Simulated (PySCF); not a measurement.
**Broadened absorption spectrum of Zr(C5H4NH2)Cl3**

Compound: Zr(C5H4NH2)Cl3, C5H6Cl3NZr (singlet state).
Cartesian coordinates in Å at the PBE0-D3(BJ)/def2-SVP level; atoms count from 1:
```
atom  x, y, z in Å
Zr1    0.5760    0.0024   -1.3520
C2    -0.8946   -0.0107    0.6969
N3    -2.2595   -0.0238    0.5632
C4    -0.0408   -1.1478    0.7491
C5     1.2993   -0.6934    0.8942
C6     1.2856    0.7152    0.8928
C7    -0.0634    1.1428    0.7481
H8    -2.6836    0.8182    0.1937
H9    -2.6673   -0.8728    0.1913
H10   -0.3670   -2.1854    0.7068
H11    2.1829   -1.3269    0.9608
H12    2.1565    1.3664    0.9570
H13   -0.4092    2.1740    0.7034
Cl14   2.8097    0.0016   -2.1097
Cl15  -0.4775    1.8656   -2.3648
Cl16  -0.4815   -1.8592   -2.3645
```

Computed, not measured: TDDFT B3LYP/def2-SVPD, vertical, gas phase, core orbitals frozen in the response, def2 core potentials past Kr in PySCF 2.14.0, density-fitted response routines. Spin–orbit coupling is left out.

Computed states:

```csv
state,E (eV),f
S1,3.55,0.0027
S2,3.73,0.013
S3,3.96,0.049
S4,4.51,0.017
S5,4.55,0.0085
S6,4.83,0.013
S7,5.22,0.0034
S8,5.42,0.013
S9,5.45,0.0006
S10,5.46,0.026
```

Each state is given a Gaussian of 0.4 eV full width at half maximum, with ε(max) = 2.175×10⁸ f / Δν̃ (Δν̃ the width in cm⁻¹). The cross-section is σ = 3.8235×10⁻²¹ ε cm², given in Mb (10⁻¹⁸ cm²). The width is an assumption, not a result. The curve ends short of the highest state used, and states not computed would add to its high-energy end.

**Question.** Give the broadened spectrum and its maxima.

**Answer.** 
λ (nm), σ (Mb) and a bar:
```
    254.9       4.16 #########
    259.7       5.32 ###########
    264.4       6.41 ##############
    269.1       7.22 ###############
    273.9       7.31 ###############
    278.6       6.50 ##############
    283.4       5.25 ###########
    288.1       4.50 ##########
    292.9       4.96 ##########
    297.6       6.73 ##############
    302.3       9.36 ####################
    307.1      12.01 #########################
    311.8      13.76 #############################
    316.6      14.21 ##############################
    321.3      13.40 ############################
    326.1      11.72 #########################
    330.8       9.73 #####################
    335.5       7.74 ################
    340.3       5.94 #############
    345.0       4.48 #########
    349.8       3.27 #######
    354.5       2.36 #####
    359.3       1.65 ###
    364.0       1.13 ##
    368.7       0.76 ##
    373.5       0.49 #
    378.2       0.31 #
    383.0       0.19 
    387.7       0.11 
    392.5       0.07 
    397.2       0.04 
    401.9       0.02 
    406.7       0.01 
    411.4       0.01 
    416.2       0.00 
    420.9       0.00
```

Maxima: 316 nm (3.93 eV), ε about 3700, made up of S2 (12%) and S3 (87%); 272 nm (4.56 eV), ε about 1900, made up of S4 (57%), S5 (30%) and S6 (13%) (ε in L mol⁻¹ cm⁻¹; maxima over ε = 5, shares over 10%).

**Question.** Does any computed singlet lie in the visible range?

**Answer.** No computed singlet lies in the visible range (380 to 750 nm); the lowest, at 350 nm, stands 0.28 eV above its violet end (3.26 eV); a Tamm–Dancoff triplet lies at 381 nm, without intensity as long as spin–orbit coupling is left out.

**Question.** On this curve, what absorbance would a 10⁻⁴ mol/L sample give at 266 nm over a 1 cm path?

**Answer.** 266 nm is 4.661 eV, where ε is about 1800 L mol⁻¹ cm⁻¹, so A = ε c l ≈ 0.18 (Beer–Lambert, with the gas-phase spectrum and the assumed width).

**Question.** What would ε be at 3.93 eV, the highest of these maxima, with half the width (0.2 eV)?

**Answer.** About 6390 L mol⁻¹ cm⁻¹ against 3720, a factor of about 1.7; a lone state at its own centre would give exactly 2.

The vertical ionisation energy (ΔSCF) is 8.49 eV, 3.02 eV above S10.

Run time: the TDDFT B3LYP/def2-SVPD run behind this (16 atoms in its input) took 7.7 min (wall time) on one thread of Arm Neoverse V1, with a peak memory of 1.6 GiB. The host was shared, so the time is rough.
